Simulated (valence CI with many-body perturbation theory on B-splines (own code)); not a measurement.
**Which ion has this spectrum?**

A relativistic CI+MBPT calculation for an atom or ion with 72 electrons gives these levels (cm⁻¹):

```csv
J,Parity,E,g
0,even,0,
1,even,154134,1.50
4,even,182873,1.06
2,even,187369,1.20
3,even,194309,1.11
0,even,328379,
2,even,328512,1.31
4,even,336516,1.15
3,even,338611,1.19
5,even,349427,1.09
1,even,357624,1.06
6,even,358008,1.07
3,even,364909,1.06
4,even,368238,1.04
```

The energies are calculated, and their last digits are not significant.

Task: Which is it?
A. Rf32+
B. No30+
C. Db33+
D. Es27+

Result: B. No30+, ground level (5d3/2^4) J=0.

Time and hardware: the calculation behind this took 2.4 min (wall time) on one thread of Intel Xeon at 2.3 GHz. The host was shared with other jobs.
